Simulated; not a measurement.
`[SiH3][GeH2][SiH2][SiH2][GeH3]` + `CS[SiH3]` → `C[S][GeH2][SiH3]` + `[SiH3][SiH2][SiH2][GeH3]`  (redistribution)

Gas-phase electronic energies from the program, PBE0-D4/def2-TZVP geometries. CBS: MP2 limit from def2 TZ/QZ plus the TZ coupled-cluster correction, frozen cores. Functionals use def2-TZVPP. B3LYP here is the variant with VWN-RPA as its local correlation; programs differ in this. For Ge outer-core shells are correlated without core-valence functions, which leaves a few kJ/mol of doubt a bond. Scalar relativity is left out up to krypton. One conformer a species, not always the lowest.

`[SiH3][GeH2][SiH2][SiH2][GeH3]`:

```xyz
17

Si    2.593   -0.132    0.616
Ge    0.702    0.872    1.652
Si   -0.759    1.765   -0.005
Si   -1.074    0.141   -1.655
Ge   -1.749   -1.904   -0.641
H     3.294    0.870   -0.231
H     3.546   -0.657    1.629
H     2.146   -1.255   -0.250
H     1.152    1.975    2.629
H    -0.057   -0.195    2.466
H    -2.068    2.129    0.605
H    -0.151    2.994   -0.587
H    -2.092    0.569   -2.654
H     0.216   -0.078   -2.366
H    -1.979   -3.001   -1.694
H    -3.054   -1.704    0.148
H    -0.666   -2.388    0.338
```

`CS[SiH3]`:

```xyz
9

C     1.262    0.851   -0.079
S     0.834   -0.842   -0.582
Si   -1.194   -0.879    0.048
H     0.648    1.583   -0.604
H     2.305    1.006   -0.352
H     1.156    0.979    0.998
H    -1.715   -2.224   -0.296
H    -1.989    0.171   -0.645
H    -1.306   -0.646    1.513
```

`C[S][GeH2][SiH3]`:

Z-matrix (Å, degrees):
```
C
S 1 1.813
H 1 1.090 2 111.7
H 1 1.090 2 106.6 3 -118.5
H 1 1.090 2 111.2 3 123.1
Ge 2 2.222 1 99.5 3 -61.9
Si 6 2.384 2 109.9 1 66.9
H 6 1.544 2 108.7 1 -55.3
H 6 1.537 2 105.4 1 -172.4
H 7 1.485 6 109.4 2 66.2
H 7 1.488 6 110.9 2 -173.1
H 7 1.487 6 109.6 2 -53.3
```

`[SiH3][SiH2][SiH2][GeH3]`:

```xyz
14

Si   -1.954   -0.274   -1.293
Si    0.366   -0.249   -1.578
Si    1.366    0.851    0.226
Ge    0.679   -0.162    2.268
H    -2.467    1.119   -1.186
H    -2.631   -0.947   -2.434
H    -2.294   -1.001   -0.040
H     0.717    0.418   -2.863
H     0.869   -1.651   -1.627
H     0.947    2.280    0.229
H     2.851    0.801    0.119
H    -0.834    0.028    2.467
H     1.410    0.457    3.471
H     0.974   -1.671    2.242
```

```csv
level,ΔE (kJ/mol)
PBE0-D4,30.1
B3LYP-D4,30.1
```

(1) What does CCSD(T)/CBS give? (An estimate is asked.)

Largest T1 diagnostic among the species: 0.013.

Results:

(1) The program gave: +33.8 kJ/mol. The listed levels differ from it by -3.7, -3.7 kJ/mol.

The D4 term adds +4.4 kJ/mol with B3LYP and +2.7 kJ/mol with PBE0; it sums over pairs of atoms, weighted by their polarisabilities, and B3LYP, whose exchange is more repulsive, gets the larger term. In def2-TZVPP, CCSD(T) changes the Hartree–Fock value by +5.8 kJ/mol (the triples alone add +0.4 kJ/mol) and MP2 changes it by +10.6 kJ/mol.

CCSD(T)/CBS has its own doubt, a few kJ/mol and more with outer-core shells, so smaller differences from it don't rank the levels.

Wall times of runs on species here (9 to 17 atoms): PBE0-D4/def2-TZVPP single point (4 runs), 1.2 to 6.5 s each on 3 to 8 threads, plus one NVIDIA H100 GPU for one of the runs; B3LYP-D4/def2-TZVPP single point (4 runs), 1.9 to 9.5 s each on 3 to 8 threads, plus one NVIDIA H100 GPU for one of the runs; PBE0-D4/def2-TZVP relaxation (4 runs), 6.5 to 91 s each on 3 to 8 threads, plus one NVIDIA H100 GPU for one of the runs; PBE0-D4/def2-TZVP vibrational analysis (2 runs), 39 s to 2.9 min each on 4 to 8 threads; CCSD(T)/def2-TZVPP single point (4 runs), 16 s to 4.2 min each on 3 to 8 threads, plus one NVIDIA H100 GPU for one of the runs. They ran on various Arm Neoverse and Intel Xeon processors (where recorded). Some hosts and some GPUs were shared, so the times are rough. The program was a development build.
